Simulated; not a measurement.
Stepwise reaction of SiH₄ with methanol, as a gas-phase model of exchange steps in deposition or etching. ΔE in kJ/mol; ΔG adds harmonic PBE0-D4 terms to CCSD(T)/CBS, at 1 bar.

Calculated with an electronic-structure code (gas phase, PBE0-D4/def2-TZVP geometries, no zero-point term in ΔE). CCSD(T)/CBS is the MP2 limit (def2-TZVPP, def2-QZVPP) plus CCSD(T) − MP2 in def2-TZVPP, frozen cores. This one scheme is used for every species. DFT in def2-TZVPP. B3LYP here is the variant with VWN-RPA as its local correlation; programs differ in this. One conformer a species, not always the lowest.

```json
{"step": "2", "reaction": "`CO[SiH3]` + CH₃OH → `CO[SiH2]OC` + H₂", "PBE-D4": "-89.0", "B3LYP-D4": "-96.4", "ωB97M-V": "-95.9", "CCSD(T)/CBS": "-96.0", "ΔG(400 K)": "-90.8"}
```

Question: Give the row of step 1, SiH₄ + CH₃OH → `CO[SiH3]` + H₂. (Estimate.)

Answer: Computed: 
| step | reaction | PBE-D4 | B3LYP-D4 | ωB97M-V | CCSD(T)/CBS | ΔG(400 K) |
| --- | --- | --- | --- | --- | --- | --- |
| 1 | SiH₄ + CH₃OH → `CO[SiH3]` + H₂ | -57.9 | -66.2 | -65.2 | -66.3 | -71.8 |

Question: By hand: ΔE of the 2 steps together at CCSD(T)/CBS.

Answer: (-66.3) + (-96.0) = -162.3 kJ/mol, or -81.2 kJ/mol a step.

In ΔE each step is lower than the one before. All are downhill at CCSD(T)/CBS. ΔG lies between -90.8 and -71.8 kJ/mol a step. PBE-D4 differs from CCSD(T)/CBS by 7.0 to 8.4 kJ/mol a step. Isolated molecules leave out the surface, adducts and barriers. Largest T1 diagnostic: 0.011.

Wall-clock times of runs on species here (2 to 13 atoms): PBE0-D4/def2-TZVPP single point (5 runs), 0.05 to 3.3 s each; B97M-V/def2-TZVPP single point (5 runs), 0.15 to 8.5 s each; CCSD(T)/def2-TZVPP single point (5 runs), 0.1 s to 2.5 min each; PBE0-D4/def2-TZVP vibrational analysis (5 runs), 0.15 s to 3.4 min each. They ran on 2 to 4 threads of Intel Xeon Platinum 8259CL (where recorded). Some hosts were shared, and the program was a development build.
